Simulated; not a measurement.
Mulliken charges of C$_{3}$H$_{4}$Se, SMILES `C#C[Se]C` from PBE/def2-TZVPP (PBE0-D4/def2-TZVP geometry).

```tsv
atom	x (Å)	y (Å)	z (Å)	charge (e)
C1	2.287	0.572	0.083	-0.065
C2	1.329	-0.094	0.384	-0.329
Se3	-0.076	-1.139	0.881	0.157
C4	-1.453	-0.248	-0.171	-0.383
H5	3.132	1.161	-0.184	0.207
H6	-1.541	0.789	0.146	0.141
H7	-1.207	-0.315	-1.228	0.141
H8	-2.379	-0.783	0.034	0.130
```

Task: By hand: the dipole of these point charges (1 e Å = 4.8032 D).

Result: Σ q r = (-0.090, 0.115, -0.114) e Å, of length 0.185 e Å = 0.89 D.

Task: How does the dipole of the full density compare? (Estimate.)

Result: The calculation gave: (-0.257, 0.106, -0.148) e Å, 1.51 D; the point charges give 0.59 times that, at 27° from its direction.

Point charges leave out the atoms' own dipoles, such as those of lone pairs, and Mulliken's split depends on the basis, so the two needn't agree.

Wall times of runs on this molecule (8 atoms): PBE0-D4/def2-TZVPP single point, 3.5 s; PBE0-D4/def2-TZVP relaxation, 24 s; PBE0-D4/def2-TZVP vibrational analysis, 2.3 min. They ran on 2 threads of Arm Neoverse V1. The hosts were shared, and the program was a development build.
